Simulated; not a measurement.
All-electron atom: the nobelium ion No3+ in [Rn] 5f13. All-electron calculation, scalar-relativistic Kohn-Sham, BLYP, spin-polarised, spherical densities, finite nucleus; open shells are filled with parallel spins first (spin-orbit coupling, left out, can overturn this in heavy ions); Fermi nuclear charge, rms radius 5.9 fm (estimated from 0.836 A^(1/3) + 0.57 fm). Program: a radial shooting solver on a logarithmic mesh with Libxc functionals.

Local quantities along the radius. ELF = 1/(1 + alpha^2) is the electron localisation function; alpha = (tau - tau_W)/tau_unif compares the Pauli kinetic energy density with that of the uniform gas (summed over spins); r v_xc is r times the local exchange-correlation potential of spin up (hartree bohr). tau is taken from the large components.

r (bohr),ELF,alpha,r v_xc
0.0006572,1.000,0.01537,-0.1583
0.0008836,1.000,0.01800,-0.1797
0.001179,1.000,0.02165,-0.2059
0.001584,0.999,0.02727,-0.2389
0.002113,0.999,0.03588,-0.2771
0.002841,0.997,0.05081,-0.3220
0.00379,0.994,0.07728,-0.3693
0.005095,0.983,0.1317,-0.4178
0.006795,0.942,0.2473,-0.4601
0.009063,0.795,0.5082,-0.4929
0.01219,0.488,1.024,-0.5173
0.01625,0.335,1.408,-0.5491
0.02185,0.473,1.057,-0.6473
0.02914,0.702,0.6516,-0.7869
0.03918,0.728,0.6118,-0.8798
0.05226,0.480,1.040,-0.8968
0.07026,0.371,1.303,-0.9475
0.09371,0.639,0.7511,-1.163
0.125,0.643,0.7451,-1.239
0.168,0.327,1.435,-1.171
0.2241,0.583,0.8457,-1.409
0.3013,0.684,0.6797,-1.491
0.4019,0.324,1.445,-1.270
0.5404,0.523,0.9558,-1.369
0.7207,0.611,0.7987,-1.448
0.969,0.460,1.083,-1.341
1.292,0.509,0.9818,-1.244
1.724,0.489,1.021,-1.047
2.318,0.211,1.932,-0.7411
3.091,0.021,6.897,-0.5654
4.156,0.000,56.48,-0.3013

On this mesh the ELF has minima near r = 0.016, 0.060, 0.17, 0.46, 0.97 bohr, which separate the shells, and maxima near 0.034 (0.75), 0.11 (0.70), 0.26 (0.70), 0.62 (0.64), 1.5 (0.53).

Self-consistent cycle (total energy in hartree, residual of the potential): 1: -36505.45832, 3e+01; 2: -36537.62179, 1e+01; 3: -36541.86844, 2e+00; 4: -36540.61062, 2e+00; 5: -36541.23499, 4e-01; 6: -36541.28825, 8e-02; 7: -36541.29127, 4e-03; 8: -36541.29136, 7e-03; 9: -36541.29141, 8e-04; 10: -36541.29142, 6e-04; 11: -36541.29141, 2e-04; 12: -36541.29141, 1e-05; 13: -36541.29141, 1e-07; 14: -36541.29141, 4e-08; 15: -36541.29141, 5e-09.

Timing: the run behind this took 0.47 s (wall time) on one thread of Arm Neoverse N1. The host was shared, so the time is rough.
